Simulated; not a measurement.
Ac II, 88 electrons, occupied as [Rn] 5f1 7s1 (not the ground configuration). All-electron calculation, scalar-relativistic Kohn-Sham, PBEsol, spin-unpolarised, spherical densities, finite nucleus; Fermi nuclear charge, rms radius 5.6697 fm. Program: a radial shooting solver on a logarithmic mesh with Libxc functionals.

Local quantities along the radius. ELF = 1/(1 + alpha^2) is the electron localisation function; alpha = (tau - tau_W)/tau_unif compares the Pauli kinetic energy density with that of the uniform gas. tau is taken from the large components.

r (bohr),ELF,alpha
0.0005641,1.000,0.01818
0.000662,1.000,0.01888
0.0007768,1.000,0.01974
0.0009116,1.000,0.02080
0.00107,1.000,0.02210
0.001255,0.999,0.02372
0.001473,0.999,0.02574
0.001729,0.999,0.02829
0.002013,0.999,0.03136
0.002362,0.999,0.03553
0.002772,0.998,0.04101
0.003253,0.998,0.04836
0.003817,0.997,0.05843
0.004479,0.995,0.07257
0.005257,0.991,0.09297
0.006169,0.985,0.1233
0.007239,0.972,0.1696
0.008495,0.945,0.2422
0.009969,0.887,0.3575
0.0117,0.775,0.5384
0.01373,0.608,0.8026
0.01611,0.442,1.123
0.01891,0.347,1.371
0.02219,0.346,1.376
0.02583,0.427,1.158
0.03031,0.567,0.8734
0.03557,0.689,0.6719
0.04174,0.742,0.5894
0.04898,0.714,0.6326
0.05748,0.592,0.8299
0.06746,0.424,1.166
0.07916,0.350,1.363
0.0929,0.434,1.142
0.109,0.604,0.8096
0.1279,0.704,0.6488
0.1501,0.664,0.7112
0.1762,0.464,1.075
0.2067,0.302,1.520
0.2426,0.393,1.243
0.2847,0.618,0.7859
0.3315,0.716,0.6304
0.389,0.668,0.7046
0.4565,0.479,1.043
0.5357,0.319,1.460
0.6286,0.401,1.221
0.7377,0.606,0.8071
0.8657,0.649,0.7353
1.016,0.527,0.9466
1.192,0.383,1.269
1.399,0.386,1.261
1.642,0.533,0.9353
1.927,0.644,0.7431
2.261,0.597,0.8210
2.653,0.392,1.246
3.113,0.186,2.089
3.654,0.115,2.770
4.253,0.130,2.585
4.991,0.166,2.244
5.858,0.123,2.673
6.874,0.039,4.997
8.067,0.005,13.71
9.466,0.000,50.02
11.11,0.000,215.6

On this mesh the ELF has minima near r = 0.022, 0.079, 0.21, 0.54, 1.2, 3.7 bohr, which separate the shells, and maxima near 0.042 (0.74), 0.13 (0.70), 0.33 (0.72), 0.87 (0.65), 1.9 (0.64), 5.0 (0.17).

Self-consistent cycle (total energy in hartree, residual of the potential): 1: -25677.61987, 1e+01; 2: -25684.29862, 7e+00; 3: -25684.99692, 1e+00; 4: -25684.71027, 3e-01; 5: -25684.72352, 1e-01; 6: -25684.73608, 5e-02; 7: -25684.73691, 3e-03; 8: -25684.73694, 1e-03; 9: -25684.73696, 2e-04; 10: -25684.73696, 9e-05; 11: -25684.73696, 4e-06; 12: -25684.73696, 8e-07; 13: -25684.73696, 3e-08; 14: -25684.73696, 3e-08; 15: -25684.73696, 2e-08.

The calculation behind this needed 0.18 s of wall time on one thread of Arm Neoverse V2. The host was shared with other jobs, which can slow a run.
